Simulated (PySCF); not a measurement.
C₂H₈FNSi. Atoms are numbered in the order given.

```xyz
13

C      1.4818     1.2273     0.8175
C      0.8867     0.0274     0.0909
N      0.8107    -1.1182     0.9847
Si    -0.8729     0.4102    -0.4551
F     -1.5171    -0.9844    -1.0131
H      0.8989     1.4665     1.7208
H      2.5152     1.0149     1.1409
H      1.5210     2.1204     0.1740
H      1.4925    -0.1519    -0.8268
H      0.4312    -1.9301     0.5016
H      1.7372    -1.3796     1.3202
H     -1.7076     0.8760     0.6868
H     -0.8998     1.3999    -1.5719
```
Charge 0, spin multiplicity 1.

The structure is a stationary point at PBE0-D3(BJ)/def2-SVP. The structure was generated by enumeration; whether it is a known compound was not checked. One conformer was computed; it need not be the lowest.

Method: M06-2X/def2-TZVP in PySCF.

ESP charges are fitted to the potential on shells at 1.4 to 2.0 van der Waals radii. Atomic charges (e):

```tsv
atom	ESP fit	IAO	Mulliken	Löwdin	meta-Löwdin
C1	-0.57	…	-0.46	-0.32	-0.33
C2	0.24	…	-0.14	-0.49	-0.22
N3	-0.91	-0.59	-0.56	-0.16	-0.52
Si4	0.46	1.14	0.55	0.25	0.98
F5	-0.28	-0.56	-0.37	-0.04	-0.53
H6	0.17	…	0.16	0.13	0.11
H7	0.17	…	0.14	0.12	0.11
H8	0.14	…	0.15	0.13	0.11
H9	0.02	0.11	0.13	0.14	0.09
H10	0.35	…	0.25	0.16	0.22
H11	0.36	…	0.23	0.15	0.21
H12	-0.06	-0.15	-0.03	-0.04	-0.11
H13	-0.09	-0.16	-0.04	-0.04	-0.12
```

### Question
Fill in the missing entries. (The exact figures need the calculation; the answer reports its results.)

### Answer

- C1, IAO: -0.41
- C2, IAO: -0.29
- H6, IAO: 0.14
- H7, IAO: 0.14
- H8, IAO: 0.14
- H10, IAO: 0.25
- H11, IAO: 0.25

Computed Mayer and Wiberg (Löwdin basis) orders of the bonds:
```tsv
bond	Mayer	Wiberg
C1–C2	0.94	1.28
C2–N3	0.91	1.42
C2–Si4	0.97	1.05
Si4–F5	1.00	1.65
C1–H6	0.96	0.90
C1–H7	0.97	0.90
C1–H8	0.97	0.90
C2–H9	0.94	0.82
N3–H10	0.92	0.94
N3–H11	0.92	0.94
Si4–H12	0.95	0.94
Si4–H13	0.95	0.94
```
